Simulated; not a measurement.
Results of a calculation; reference values are marked as such.
Task: The mean radii <r> (bohr) of the occupied orbitals of an atom or ion are listed with their occupations. Level of theory: Dirac Kohn-Sham, PBE, spin-unpolarised, spherical densities, finite nucleus; Fermi nuclear charge, rms radius of each element as measured or else 0.836 A^(1/3) + 0.57 fm (a radial shooting solver on a logarithmic mesh with Libxc functionals).

| orbital | occ. | <r> |
|---|---|---|
| 1s1/2 | 2 | 0.01162 |
| 2s1/2 | 2 | 0.04784 |
| 2p1/2 | 2 | 0.03804 |
| 2p3/2 | 4 | 0.04974 |
| 3s1/2 | 2 | 0.1253 |
| 3p1/2 | 2 | 0.1169 |
| 3p3/2 | 4 | 0.1377 |
| 3d3/2 | 4 | 0.1180 |
| 3d5/2 | 6 | 0.1240 |
| 4s1/2 | 2 | 0.2700 |
| 4p1/2 | 2 | 0.2666 |
| 4p3/2 | 4 | 0.3060 |
| 4d3/2 | 4 | 0.2991 |
| 4d5/2 | 6 | 0.3103 |
| 4f5/2 | 6 | 0.2921 |
| 4f7/2 | 8 | 0.2974 |
| 5s1/2 | 2 | 0.5463 |
| 5p1/2 | 2 | 0.5611 |
| 5p3/2 | 4 | 0.6434 |
| 5d3/2 | 4 | 0.6997 |
| 5d5/2 | 6 | 0.7275 |
| 6s1/2 | 2 | 1.196 |
| 6p1/2 | 2 | 1.321 |
| 6p3/2 | 4 | 1.579 |
| 5f5/2 | 6 | 0.9939 |
| 5f7/2 | 7 | 1.026 |

Name the element and its charge. Open shells, if any, fill j = l - 1/2 first.

Result: Z = 102, nobelium, charge +3: No3+ in [Rn] 5f13. The 1s radius gives Z: for a bare nucleus <r> = (2 gamma + 1)/(2Z) with gamma = sqrt(1 - (Z/c)^2), 0.01145 bohr for Z = 102, and screening makes it slightly larger (0.01162 here). The occupations add up to 99, and the charge is Z minus that.

The run behind this took 0.2 s of wall time on one thread (processor not recorded).
